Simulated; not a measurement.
All-electron atom: Pb IV in [Xe] 4f14 5d9 6s2 (not the ground configuration). All-electron calculation, scalar-relativistic Kohn-Sham, PBEsol, spin-polarised, spherical densities, finite nucleus; open shells are filled with parallel spins first (spin-orbit coupling, left out, can overturn this in heavy ions); Fermi nuclear charge, rms radius 5.5012 fm. Program: a radial shooting solver on a logarithmic mesh with Libxc functionals.

Normalised radial functions P(r) = r R(r), r in bohr:

r,5p down
0.0006116,0.0013
0.0009496,0.0027
0.001474,0.0056
0.002308,0.0116
0.003583,0.0235
0.005564,0.0469
0.008639,0.0901
0.01341,0.1616
0.02099,0.2584
0.0326,0.3238
0.05062,0.2306
0.07859,-0.1214
0.122,-0.4505
0.1895,-0.0955
0.2966,0.6320
0.4605,0.1479
0.715,-1.0283
1.11,-1.0222
1.724,-0.3313
2.698,-0.0320
4.189,-0.0006
6.505,0.0000

5p down: eigenvalue -118.27 eV, 3 radial nodes at r = 0.0693, 0.200, 0.485 bohr, <r> = 0.971 bohr, 90 % of the charge inside 1.40 bohr.

Timing: the calculation behind this needed 0.21 s of wall time on one thread (processor not recorded).
